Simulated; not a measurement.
Species: Ac+. Configuration: [Rn] 7s2 (the NIST ground configuration). All-electron calculation, Dirac Kohn-Sham, PBE, spin-unpolarised, spherical densities, point nucleus. Program: a radial shooting solver on a logarithmic mesh with Libxc functionals.

Normalised radial functions P(r) = r R(r) (large component), r in bohr:

```
   r/bohr * 7s1/2 (the largest magnitude, 0.598, reaches the edge; | marks zero)
 0.002362                             | *
 0.003227                             | *
 0.004444                             | *
  0.00612                             | *
  0.00836                             | *
  0.01151                             |*
  0.01586                             *
  0.02166                            *|
  0.02983                          *  |
  0.04108                          *  |
  0.05612                           * |
  0.07728                             | *
   0.1064                             |   *
   0.1454                             |  *
   0.2002                          *  |
   0.2757                       *     |
   0.3767                             *
   0.5188                             |       *
   0.7144                             |    *
   0.9839                     *       |
    1.344               *             |
    1.851                            *|
    2.549                             |                 *
    3.482                             |                          *
    4.796                             |                    *
    6.604                             |        *
    9.023                             | *
    12.43                             *
```

7s1/2: eigenvalue -9.258 eV, 6 radial nodes at r = 0.0163, 0.0667, 0.171, 0.377, 0.813, 1.89 bohr, <r> = 3.94 bohr, 90 % of the charge inside 5.62 bohr.

Time and hardware: the run behind this took 0.26 s of wall time on one thread (processor not recorded).
